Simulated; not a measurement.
Reactions of F$_{3}$H$_{3}$O$_{2}$Si$_{2}$, SMILES `O[SiH](O)[Si](F)(F)F`.

Program: an electronic-structure code. Geometries: PBE0-D4/def2-TZVP. ΔE: electronic, gas phase. CCSD(T)/CBS adds triple-zeta CCSD(T) − MP2 to the extrapolated MP2 energy (def2 sets, frozen cores). This one scheme is used for every species. No spin–orbit coupling; open shells (•) take unrestricted orbitals. For Ge outer-core shells are correlated without core-valence functions, which leaves a few kJ/mol of doubt a bond. Scalar relativity is left out up to krypton. Each species was taken in one conformer, which may not be the lowest.

**Question.** Order these by ΔE at CCSD(T)/CBS, lowest first. (An estimate is asked.)
A. `O[SiH](O)[Si](F)(F)F` + `[OH][GeH2][OH]` → `[OH][GeH2][O][SiH](O)O` + `F[SiH](F)F`
B. `O[SiH](O)[Si](F)(F)F` → `O[Si]O` + `F[SiH](F)F`
C. `O[SiH](O)[Si](F)(F)F` + `BC` → `O[SiH](O)[SiH](F)F` + `CBF`
D. `O[SiH](O)[Si](F)(F)F` + H₂ → `F[SiH](F)F` + `O[SiH2]O`
E. `O[SiH](O)[Si](F)(F)F` + CH₃OH → `CO[SiH](O)O` + `F[SiH](F)F`
F. `O[SiH](O)[Si](F)(F)F` + H₂ → `O[SiH](O)[SiH](F)F` + H–F
G. `O[SiH](O)[Si](F)(F)F` + H₂S → `F[Si](F)(F)S` + `O[SiH2]O`
H. `O[SiH](O)[Si](F)(F)F` → `F[Si](F)F`• + `O[SiH]O`•

**Answer.** A (-42.3 kcal/mol), E (-36.0 kcal/mol), G (-19.3 kcal/mol), D (-11.4 kcal/mol), C (+2.0 kcal/mol), B (+24.4 kcal/mol), F (+33.5 kcal/mol), H (+86.1 kcal/mol).

Largest T1 diagnostic: 0.015, for `O[Si]O`.

Wall times of runs on species here (2 to 12 atoms): PBE0-D4/def2-TZVP relaxation (17 runs), 0.15 s to 1.9 min each on 2 to 4 threads, plus one NVIDIA H100 GPU for 3 of the runs; PBE0-D4/def2-TZVP vibrational analysis (14 runs), 0.15 s to 2.6 min each on 2 to 4 threads. They ran on AMD EPYC 7R13 or Arm Neoverse V1 (where recorded). Some hosts and some GPUs were shared with other jobs. The program was a development build.
